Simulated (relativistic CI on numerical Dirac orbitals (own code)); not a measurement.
**Energy levels of Bk**

Method of calculation: Dirac-Coulomb-Breit CI, KLI orbitals optimised for each configuration, model QED (radiative potential, 1s self-energy scaled to tabulated hydrogen-like ionisation energies), valence Slater integrals scaled by 0.85, P86 correlation energy added to each configuration (own radial code, finite nucleus).

CI space (outside the closed core [Rn]): 5f⁹7s², 5f⁸7s²6d, 5f⁸7s²7p, 5f⁸7s²9s, 5f¹⁰7s, 5f⁸7s²10s, 5f⁸7s8s², 5f¹¹, 5f¹⁰8s. Double excitations out of closed p, d and f shells are left out; levels of such configurations are missing from the list, as are those of other unlisted configurations, and high levels can miss mixing partners.

```
No.  Configuration  Term     J  E (cm⁻¹)   %  Next component (%)
  1      5f⁸(7F)6d    ⁸G  13/2       0.0  38               27 ⁸F
  2      5f⁸(7F)6d    ⁸F  11/2     422.5  30               20 ⁸D
  3      5f⁸(7F)6d    ⁸G  15/2    1182.3  67               19 ⁶H
  4         5f⁹7s²   ⁶H°  15/2    1286.9  72              23 ⁴I°
  5      5f⁸(7F)6d    ⁸D   9/2    2214.2  29               25 ⁸F
  6      5f⁸(7F)6d    ⁸G   7/2    4143.5  41               20 ⁸F
  7      5f⁸(7F)6d    ⁸G   9/2    4481.4  44               12 ⁶F
  8      5f⁸(7F)6d    ⁸G  11/2    4784.9  37               33 ⁸D
  9      5f⁸(7F)6d    ⁸G   5/2    4968.0  29               23 ⁸F
 10      5f⁸(7F)6d    ⁸H  17/2    5628.4  74               21 ⁶I
 11      5f⁸(7F)6d    ⁸F  13/2    6190.3  50               18 ⁸G
 12      5f⁸(7F)6d    ⁸D   7/2    6308.9  41               15 ⁸F
 13      5f⁸(7F)6d    ⁸G   3/2    6550.4  57               18 ⁶F
 14      5f⁸(7F)6d    ⁸G   1/2    7141.3  62               21 ⁶F
 15      5f⁸(7F)6d    ⁸H  11/2    7162.1  21               17 ⁶G
 16      5f⁸(7F)6d    ⁸G   5/2    7365.7  34               21 ⁸D
 17      5f⁸(7F)6d    ⁶H  15/2    7498.9  33               32 ⁸H
 18         5f⁹7s²   ⁶F°  11/2    7699.3  39              26 ⁴G°
 19         5f⁹7s²   ⁶H°  13/2    7783.7  84              12 ⁴I°
 20      5f⁸(7F)6d    ⁸P   9/2    7833.5  23               21 ⁸F
 21         5f⁹7s²   ⁴F°   9/2    7860.1  39              31 ⁶F°
 22      5f⁸(7F)6d    ⁸F   3/2    8542.1  35               21 ⁸D
 23      5f⁸(7F)7p   ⁸D°  11/2    8647.6  33              26 ⁶F°
 24      5f⁸(7F)6d    ⁸H  13/2    8722.0  55               21 ⁶G
 25      5f⁸(7F)7p   ⁶G°  13/2    8826.9  40              29 ⁸F°
 26      5f⁸(7F)6d    ⁶F  11/2    8916.5  35               25 ⁸F
 27      5f⁸(7F)6d    ⁸F   1/2    9331.3  58               22 ⁶D
 28      5f⁸(7F)6d    ⁶F  11/2    9510.4  29               15 ⁸H
 29      5f⁸(7F)6d    ⁸F   7/2    9517.7  24               18 ⁶D
 30      5f⁸(7F)6d    ⁸H   9/2   10401.6  31               21 ⁶G
 31      5f⁸(7F)6d    ⁸F   5/2   10417.0  24               22 ⁸D
 32      5f⁸(7F)6d    ⁸G  13/2   10538.7  26               25 ⁶G
 33      5f⁸(7F)6d    ⁸H   7/2   10808.6  50               26 ⁶G
 34      5f⁸(7F)6d    ⁶F   9/2   11000.7  24               16 ⁶D
 35      5f⁸(7F)6d    ⁸D   3/2   11065.0  43               22 ⁸F
 36         5f⁹7s²   ⁶H°  11/2   11235.1  44              37 ⁶F°
 37      5f⁸(7F)6d    ⁸H  15/2   11280.8  40               39 ⁶H
 38      5f⁸(7F)6d    ⁶D   9/2   11381.3  30               18 ⁸D
 39      5f⁸(7F)6d    ⁸H   5/2   11845.8  52               24 ⁶G
 40         5f⁹7s²   ⁶H°   9/2   12315.0  48              21 ⁶F°
 41      5f⁸(7F)6d    ⁸H   3/2   12321.8  64               27 ⁶G
 42      5f⁸(7F)7p   ⁸F°   7/2   12801.5  18       17 5f⁹7s² ⁶F°
 43         5f⁹7s²   ⁴D°   3/2   12934.8  31              29 ⁶F°
 44      5f⁸(7F)6d    ⁶F   7/2   13016.9  34               14 ⁶D
 45      5f⁸(7F)7p   ⁸F°   9/2   13194.0  30              21 ⁸G°
```

Energies count from the lowest computed level; ° marks odd parity. Percentages are summed over parent terms; the parents shown are those of the largest component, closed shells are left out there.

The mean weight of the leading LS term, summed over parents, in these 45 levels is 41 %, and that of the leading jj configuration (from the same eigenvectors) 35 %.

For a near-neutral ion this model can misplace configurations by up to about 10,000 cm⁻¹ (more where the count of f electrons changes) and terms by 10 to 25 % of their spread. Rates follow the energies as ν³ (E1, M1) or ν⁵ (E2), so they and the lifetimes can be off by large factors. The fine structure of a lone outer electron comes out too small, for d and f at times inverted, and misplaced configurations move strength between like terms. The computed lowest level isn't the tabulated ground level, which NIST ASD gives as 5f9 7s2 6H°15/2.

LS names give the leading component of a level, which can be under half, so a name can repeat, a term be missing and a line seem to break the LS rules.

Cost: the calculation behind this took 11 s on one thread of Intel Xeon Platinum 8488C (Sapphire Rapids). The host was shared with other jobs.
